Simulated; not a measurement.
Task: Calculated with a radial shooting solver on a logarithmic mesh with Libxc functionals: scalar-relativistic Kohn-Sham, exchange-only LDA, spin-unpolarised, spherical densities, finite nucleus; Fermi nuclear charge, rms radius of each element as measured or else 0.836 A^(1/3) + 0.57 fm. Response by self-consistent Sternheimer equations with the Hartree and adiabatic exchange-only LDA kernel, the relativistic mass of each level held fixed and spin-orbit coupling left out. For heavy and open-shell atoms this level of theory can miss by tens of per cent. Estimate the static dipole polarisabilities of Si ([Ne] 3s2 3p2) and Cf ([Rn] 5f10 7s2) and the C6 coefficients of the three pairs.

Result: alpha = 52.87 and 130.5 bohr^3; C6 = 452.4 (Si-Si), 919.3 (Si-Cf), 1924 (Cf-Cf) hartree bohr^6.

Of two timed runs behind this, the shorter needed 0.2 s of wall time and the longer 0.93 s, on one thread (processor not recorded).
